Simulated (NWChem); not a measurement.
# CH$_{6}$AlF$_{2}$N; SMILES of its parts N.[CH3][Al]([F])[F]

```xyz
11

Al     0.2225     0.1203     0.0000
F      0.8757    -0.5345     1.4097
F      0.8757    -0.5345    -1.4097
C     -0.3242     1.9894     0.0000
H      0.5554     2.6547     0.0000
H     -0.9184     2.2547    -0.8909
H     -0.9184     2.2547     0.8909
N     -1.4607    -1.0339     0.0000
H     -1.4258    -1.6342    -0.8261
H     -1.4258    -1.6342     0.8261
H     -2.3516    -0.5372     0.0000
```
Atoms are numbered in this order, from 1.

All runs use the structure optimised with PBE0/def2-SVP.

Symmetry labels are those of Cs in the frame above (b1 and b2, or b-type labels, depend on it).

### Question
List the 4 lowest vertical singlet excitations from BHandHLYP/6-31G* (spherical d), TDA (NWChem).

### Answer
```json
[
 {"state": "S1", "energy (eV)": "8.01", "oscillator strength": "0.124", "symmetry": "a'", "leading excitation (squared amplitude)": "HOMO → LUMO (0.93)"},
 {"state": "S2", "energy (eV)": "8.89", "oscillator strength": "0.098", "symmetry": "a'", "leading excitation (squared amplitude)": "HOMO → LUMO+1 (0.94)"},
 {"state": "S3", "energy (eV)": "9.74", "oscillator strength": "0.035", "symmetry": "a\"", "leading excitation (squared amplitude)": "HOMO → LUMO+2 (0.85)"},
 {"state": "S4", "energy (eV)": "9.85", "oscillator strength": "0.012", "symmetry": "a'", "leading excitation (squared amplitude)": "HOMO → LUMO+3 (0.78)"}
]
```
